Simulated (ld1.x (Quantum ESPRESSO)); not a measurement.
**Scattering properties, PAW potential for Al (Z = 13)**

```json
{"Element": "aluminium (Al)", "Generator": "ld1.x (Quantum ESPRESSO) 7.5", "Type": "PAW", "Functional": "PBE", "Relativity": "scalar-relativistic", "Frozen core": "[Ne]", "Valence charge": "3", "Reference configuration": "3s2 3p1", "Partial waves": "3s (bound): rcut 2.15, rcutus 2.60 bohr; 3s channel at -0.43 Ry: rcut 2.15, rcutus 2.60 bohr; 3p (bound): rcut 2.90, rcutus 3.25 bohr; 3p channel at 4.7 Ry: rcut 2.90, rcutus 3.25 bohr", "Local potential": "all-electron potential smoothed inside 2.20 bohr (lloc = -1)", "Core correction": "Bessel-smoothed model core inside 1.80 bohr", "Augmentation charge": "PSQ, inside the norm-conserving radii"}
```

The phase is arctan(r·u′/u) with u = r·R(r), unwrapped; energies in Ry, scanned from -3 to 5 Ry. A pole is an energy at which the radial function vanishes at the test radius. The pseudo phase is shifted by a multiple of π to meet the all-electron one at the reference energy, and phase errors are pseudo minus all-electron; the curves can meet again beyond the range given. Levels narrower than the energy grid can be missing from the lists of poles.

```tsv
channel	radius (bohr)	reference energy (Ry)	poles, all-electron	poles, pseudo	unbroken range about the reference energy with phases within 0.05 rad	phase error 1 Ry above the reference energy (rad)
s	3.55	-0.57	-0.24, 3.23	-0.24, 2.98	below 1.3	-0.001
p	3.55	-0.20	0.37, 3.78	0.36, 3.75	below 1.3	-0.012
```

Phases in the s channel:

| E (Ry) | all-electron | pseudo |
| --- | --- | --- |
| -3.00 | 1.391 | 1.391 |
| -2.76 | 1.381 | 1.381 |
| -2.52 | 1.369 | 1.369 |
| -2.28 | 1.355 | 1.355 |
| -2.04 | 1.336 | 1.336 |
| -1.80 | 1.311 | 1.311 |
| -1.56 | 1.275 | 1.275 |
| -1.32 | 1.216 | 1.216 |
| -1.08 | 1.097 | 1.097 |
| -0.84 | 0.693 | 0.693 |
| -0.60 | -0.931 | -0.931 |
| -0.36 | -1.477 | -1.477 |
| -0.12 | -1.631 | -1.631 |
| 0.12 | -1.721 | -1.721 |
| 0.36 | -1.802 | -1.802 |
| 0.60 | -1.901 | -1.903 |
| 0.84 | -2.064 | -2.068 |
| 1.08 | -2.423 | -2.440 |
| 1.32 | -3.285 | -3.336 |
| 1.56 | -4.050 | -4.086 |
| 1.80 | -4.350 | -4.373 |
| 2.04 | -4.488 | -4.507 |
| 2.28 | -4.566 | -4.584 |
| 2.52 | -4.618 | -4.638 |
| 2.76 | -4.656 | -4.679 |
| 3.00 | -4.687 | -4.716 |
| 3.24 | -4.713 | -4.753 |
| 3.48 | -4.737 | -4.797 |
| 3.72 | -4.760 | -4.865 |
| 3.96 | -4.784 | -5.027 |
| 4.20 | -4.810 | -6.179 |
| 4.44 | -4.842 | -7.545 |
| 4.68 | -4.883 | -7.722 |
| 4.92 | -4.942 | -7.790 |

Run time: the calculation behind this took 0.98 s (wall time) on one thread (processor not recorded).
